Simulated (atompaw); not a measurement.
Before and after: PAW (atompaw) potential for actinium (Ac)

atompaw 4.2.0.5 input, output lines left out:

```
Ac 89
GGA-PBE scalarrelativistic loggrid 2001 logderivrange -6 5 276
7 7 6 5 0 0
7 0 0
7 1 0
6 2 1
5 3 0
0 0 0
c
c
c
c
c
v
v
c
c
c
c
v
v
c
c
c
v
c
v
3
3.00 2.65 2.60 1.95
n
n
y
3.25
n
y
-0.3
n
custom rrkj vanderbiltortho sinc
bessel
2.50
3.00
2.20
3.00
3.00
3.00
1.75
1.75
```

All-electron outer shells of the reference configuration (PBE, scalar-relativistic, ld1.x):

```
shell  level (eV)  outermost node (bohr)  outermost maximum (bohr)
   5p     -187.74                   0.43                      0.75
   5d      -92.71                   0.45                      0.86
   6s      -53.08                   0.83                      1.45
   6p      -32.49                   0.95                      1.75
   7s      -13.92                   1.88                      3.44
   6d      -13.36                   1.17                      2.49
   5f      -12.13                   0.47                      1.25
   7p       -9.64                   2.32                      4.37
```

Change: local potential bessel scheme, radius 2.90 bohr.

Cutoffs: the cutoffs (Ry, on a coarse ladder) from which the occupation-weighted sum of valence levels, in a spherical-Bessel basis at the reference potential, stays within 10 and 1 mRy of its value at 400 Ry; they do not see the model core or the augmentation charge, which bear on the density cutoff.

Question: What does the change do?

Answer: The potential gets neither clearly harder nor softer (15 Ry and 21 Ry → 15 Ry and 21 Ry); the range in which the p phases agree widens (upper end 0.7 → at the end of the scan); neither file shows a bound ghost.

```csv
quantity,base,changed
"cutoff, loose",15 Ry,15 Ry
"cutoff, tight",21 Ry,21 Ry
bound ghosts,none,none
s: phases at 3.01 bohr within 0.05 rad from the reference energy up to (Ry; the scan ends near 5),1.7,2.0
p: phases at 3.01 bohr within 0.05 rad from the reference energy up to (Ry; the scan ends near 5),0.7,to the end of the scan
d: phases at 3.01 bohr within 0.05 rad from the reference energy up to (Ry; the scan ends near 5),to the end of the scan,to the end of the scan
f: phases at 3.01 bohr within 0.05 rad from the reference energy up to (Ry; the scan ends near 5),to the end of the scan,4.7
lowest overlap eigenvalue by channel,"s 0.44, p 0.02, d 0.78, f 0.99","s 0.45, p 0.07, d 0.85, f 0.99"
```

Base: The cutoffs count occupied waves only; the empty 5f level needs 40 Ry at the loose tolerance. Changed file: The cutoffs count occupied waves only; the empty 5f level needs 40 Ry at the loose tolerance. The cutoffs see the waves, projectors and local potential, not the compensation charge or the core.

Run times: of two timed runs behind this, the shorter needed 7.1 s of wall time and the longer 7.4 s, on one thread (processor not recorded).
